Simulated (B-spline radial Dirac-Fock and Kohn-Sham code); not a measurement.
**Photoemission from Ac at 13500 eV, detector at θ = 54.7°, φ = 180°**

System: the Ac atom, configuration 1s2 2s2 2p6 3s2 3p6 3d10 4s2 4p6 4d10 4f14 5s2 5p6 5d10 6s2 6p6 6d1 7s2. Level of theory: Dirac-Hartree-Slater photoionisation with a Latter tail; cross sections with all multipoles, angular parameters from the dipole term and its interference with E2; a B-spline atomic structure program. Thresholds are tabulated edges, those marked * orbital energies of the model. For linearly polarised light dσ/dΩ = σ/(4π) [1 + β P₂(cos θ) + (δ + γ cos²θ) sin θ cos φ], with θ from the polarisation vector and φ the angle between the beam and the projection of the electron momentum on the plane normal to the polarisation. The dipole factor is 1 + βP₂ and the non-dipole term is the rest of the bracket. Open shells are filled statistically over j.

Input of the calculation (task.json; shells as n, l, electrons):

```json
{"items": [{
  "Z": 89,
  "q": 0,
  "cfg": [[1, 0, 2], [2, 0, 2], [2, 1, 6], [3, 0, 2], [3, 1, 6], [3, 2, 10], [4, 0, 2], [4, 1, 6], [4, 2, 10], [4, 3, 14], [5, 0, 2], [5, 1, 6], [5, 2, 10], [6, 0, 2], [6, 1, 6], [6, 2, 1], [7, 0, 2]],
  "A": 227,
  "rrms": 5.6697,
  "do": "xps",
  "hv": [60, 90.2, 150.0, 165.0, 183.0, 200, 232.0, 301.0, 397.0, 800, 887.0, 1486.9, 2430.0, 2740.0, 2940.0, 2984.4, 3010.0, 3440.0, 4000, 4650.0, 4800.0, 5360.0, 5414.7, 5800.0, 8660.0, 9380.0, 9870.0, 11800.0, 12000, 13500.0],
  "edges": {"K": 106755.0, "L1": 19840.0, "L2": 19083.0, "L3": 15871.0, "M1": 5002.0, "M2": 4656.0, "M3": 3909.0, "M4": 3370.0, "M5": 3219.0, "N1": 1269.0, "N2": 1080.0, "N3": 890.0, "N4": 675.0, "N5": 639.0, "N6": 319.0, "N7": 319.0, "O1": 272.0, "O2": 215.0, "O3": 167.0, "O4": 80.0, "O5": 80.0}
}]}
```

Launch: `python xray2_run.py task.json out`

```tsv
subshell	threshold (eV)	σ (kb)	β	γ	δ	dipole factor	non-dipole term	dσ/dΩ (kb/sr)
3s	5002.0	2.99	1.87	-0.11	-0.007	1.002	+0.036	0.247
3p1/2	4656.0	3.99	1.58	0.35	0.006	1.001	-0.100	0.286
3p3/2	3909.0	6.56	1.72	0.52	0.041	1.002	-0.176	0.431
3d3/2	3370.0	3.41	1.29	1.59	0.189	1.001	-0.588	0.112
3d5/2	3219.0	4.26	1.13	1.60	0.216	1.001	-0.614	0.131
4s	1269.0	0.857	1.88	-0.20	-0.007	1.002	+0.059	0.0723
4p1/2	1080.0	1.02	1.60	0.58	0.002	1.001	-0.160	0.0680
4p3/2	890.0	1.62	1.75	0.76	0.034	1.002	-0.234	0.0988
4d3/2	675.0	0.780	1.28	1.72	0.166	1.001	-0.604	0.0247
4d5/2	639.0	0.968	1.09	1.68	0.204	1.001	-0.625	0.0290
4f5/2	319.0	0.0882	0.71	1.88	0.500	1.001	-0.919	0.000574
4f7/2	319.0	0.105	0.68	1.83	0.524	1.001	-0.926	0.000625
5s	272.0	0.216	1.88	-0.19	-0.006	1.002	+0.058	0.0182
5p1/2	215.0	0.234	1.61	0.63	0.001	1.001	-0.174	0.0154
5p3/2	167.0	0.364	1.76	0.81	0.033	1.002	-0.247	0.0219
5d3/2	80.00	0.141	1.28	1.74	0.162	1.001	-0.607	0.00443
5d5/2	80.00	0.174	1.08	1.69	0.202	1.001	-0.626	0.00518
6s	44.60*	0.0435	1.88	-0.19	-0.006	1.002	+0.058	0.00367
6p1/2	28.75*	0.0402	1.61	0.64	0.001	1.001	-0.177	0.00264
6p3/2	21.37*	0.0586	1.76	0.82	0.032	1.002	-0.249	0.00351
6d3/2	4.08*	0.00105	1.28	1.74	0.162	1.001	-0.607	3.28e-05
6d5/2	3.62*	0.00118	1.08	1.70	0.201	1.001	-0.627	3.53e-05
7s	5.18*	0.00473	1.88	-0.19	-0.006	1.002	+0.058	0.000399
```
